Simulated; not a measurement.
Reactions of GaH5P2 (`P[PH][GaH2]`).

Program: an electronic-structure code. Geometries: PBE0-D4/def2-TZVP. ΔE: electronic, gas phase. CCSD(T)/CBS adds triple-zeta CCSD(T) − MP2 to the extrapolated MP2 energy (def2 sets, frozen cores). This one scheme is used for every species. Functionals use def2-TZVPP. For Ga, Se outer-core shells are correlated without core-valence functions, which leaves a few kJ/mol of doubt a bond. Scalar relativity is left out up to krypton. One conformer a species, not always the lowest. Close contacts that the SMILES don't draw, and that count in the energies: O···Ga 2.33 Å in `C[B]([GaH2])CO`.

```
                                                      reaction  MP2/CBS(def2) (eV)  CCSD/CBS(def2) (eV)  B97M-V (eV)
                 `P[PH][GaH2]` + CH₃SH → `CSP` + `[PH2][GaH2]`               -0.01                -0.08        -0.06
                     `P[PH][GaH2]` + HCl → `[Cl][GaH2]` + `PP`               -0.73                -0.85        -0.84
`P[PH][GaH2]` + `[SiH3][SeH]` → `P[SiH2][SeH]` + `[PH2][GaH2]`               -0.15                -0.24        -0.24
          `P[PH][GaH2]` + `OB(F)F` → `FB(F)OP` + `[PH2][GaH2]`                0.46                 0.29         0.34
  `P[PH][GaH2]` + `C1N[SiH2]1` → `PN1C[SiH2]1` + `[PH2][GaH2]`                0.13                 0.04         0.12
            `P[PH][GaH2]` + `FCBCl` → `FC[B](Cl)[GaH2]` + `PP`                0.70                 0.55         0.62
              `P[PH][GaH2]` + `CBCO` → `C[B]([GaH2])CO` + `PP`                0.58                 0.47         0.50
                 `P[PH][GaH2]` + CH₃OH → `O[CH2][GaH2]` + `PP`                0.96                 0.84         0.94
```

Problem. Give the CCSD(T)/CBS values in the same order. (An estimate is asked.)

Solution. The program gave: -0.04, -0.77, -0.20, 0.37, 0.11, 0.60, 0.49, 0.89 eV.

Largest T1 diagnostic: 0.014, for `P[PH][GaH2]`.

Wall times of runs on species here (2 to 13 atoms): PBE0-D4/def2-TZVPP single point (19 runs), 0.2 to 6.5 s each on 2 to 4 threads, plus one NVIDIA H100 GPU for one of the runs; PBE0-D4/def2-TZVP vibrational analysis (19 runs), 1.5 s to 5.1 min each on 2 to 4 threads, plus one NVIDIA H100 GPU for one of the runs. They ran on various AMD EPYC, Arm Neoverse and Intel Xeon processors (where recorded). Some hosts and some GPUs were shared with other jobs. The program was a development build.
